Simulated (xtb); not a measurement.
F4Se (SMILES F[Se](F)(F)F), singlet, at a GFN2-xTB geometry, atoms displaced at random by about 0.1 Å a coordinate.

Input for xtb:
```
$ xtb mol.xyz --gfn 1 --opt --json

# file mol.xyz
5

Se    -0.08349753    -0.03991463     0.25902530
F      1.17140539     1.26418397    -0.32532485
F      1.43330335    -0.84088672    -0.35438125
F     -0.88594090    -1.43592187    -0.33608716
F     -1.32224080     1.21520228    -0.46397704
```

Question: What does this run give for the HOMO-LUMO gap, total energy at the end of the optimisation?

Answer: 
| Property | Value |
|---|---|
| HOMO-LUMO gap | 4.10 eV |
| total energy at the end of the optimisation | -23.8535 Eh |
